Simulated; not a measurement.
Stepwise reaction of `N[Si@H](F)C[Si@@H](N)F` with hydrogen, as a gas-phase model of exchange steps in deposition or etching. ΔE in kJ/mol.

Calculated with an electronic-structure code (gas phase, PBE0-D4/def2-TZVP geometries, no zero-point term in ΔE). CCSD(T)/CBS is the MP2 limit (def2-TZVPP, def2-QZVPP) plus CCSD(T) − MP2 in def2-TZVPP, frozen cores. This one scheme is used for every species. DFT in def2-TZVPP. B3LYP here is the variant with VWN-RPA as its local correlation; programs differ in this. Each species was taken in one conformer, which may not be the lowest.

```
step                                                   reaction  PBE-D4  B3LYP-D4  ωB97M-V  CCSD(T)/CBS
   1  `N[Si@H](F)C[Si@@H](N)F` + H₂ → `N[SiH2]C[SiH](N)F` + H–F   135.2     144.1    146.2        140.3
```

Question: Give the row of step 2, `N[SiH2]C[SiH](N)F` + H₂ → `N[SiH2]C[SiH2]N` + H–F. (An estimate is asked.)

Answer: Computed: 
| step | reaction | PBE-D4 | B3LYP-D4 | ωB97M-V | CCSD(T)/CBS |
| --- | --- | --- | --- | --- | --- |
| 2 | `N[SiH2]C[SiH](N)F` + H₂ → `N[SiH2]C[SiH2]N` + H–F | 141.3 | 149.8 | 149.5 | 145.3 |

Question: By hand: ΔE of the 2 steps together at CCSD(T)/CBS.

Answer: (140.3) + (145.3) = 285.6 kJ/mol, or 142.8 kJ/mol a step.

In ΔE each step is higher than the one before. All are uphill at CCSD(T)/CBS. PBE-D4 differs from CCSD(T)/CBS by -5.1 to -4.0 kJ/mol a step. Isolated molecules leave out the surface, adducts and barriers. Largest T1 diagnostic: 0.011.

Wall-clock times of runs on species here (2 to 15 atoms): B97M-V/def2-TZVPP single point (2 runs), 0.15 to 0.45 s each on 2 threads; PBE0-D4/def2-TZVP relaxation (5 runs), 0.15 s to 2.7 min each on 2 threads, plus one NVIDIA H100 GPU for 3 of the runs. The processor was AMD EPYC 7R13 (where recorded). Some hosts and some GPUs were shared, and the program was a development build.
